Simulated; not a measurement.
`[GeH3][C]#[C][GeH3]` + `CS[SiH2]O` → `O[SiH2][S][GeH3]` + `CC#[C][GeH3]`  (redistribution)

Computed with an electronic-structure code on PBE0-D4/def2-TZVP structures; ΔE is electronic, products minus reactants. CCSD(T)/CBS adds triple-zeta CCSD(T) − MP2 to the extrapolated MP2 energy (def2 sets, frozen cores). For Ge outer-core shells are correlated without core-valence functions, which leaves a few kJ/mol of doubt a bond. Scalar relativity is left out up to krypton. One conformer a species, not always the lowest.

| level | ΔE (kJ/mol) |
| --- | --- |
| CCSD/def2-TZVPP | -63.8 |
| HF/def2-QZVPP | -69.9 |

(1) What does CCSD(T)/CBS give? (An estimate is asked.)

Largest T1 diagnostic among the species: 0.012.

Results:

(1) The program gave: -65.4 kJ/mol. The listed levels differ from it by 1.6, -4.5 kJ/mol.

In def2-TZVPP, CCSD(T) changes the Hartree–Fock value by +7.3 kJ/mol (the triples alone add +1.1 kJ/mol) and MP2 changes it by +4.8 kJ/mol.

CCSD(T)/CBS has its own doubt, a few kJ/mol and more with outer-core shells, so smaller differences from it don't rank the levels.

Wall-clock times of runs on species here (10 atoms): PBE0-D4/def2-TZVPP single point (4 runs), 1.2 to 4.5 s each; PBE0-D4/def2-TZVP vibrational analysis (2 runs), 2.3 to 3 min each. They ran on 2 to 4 threads of various AMD EPYC and Arm Neoverse processors. The hosts were shared, and the program was a development build.
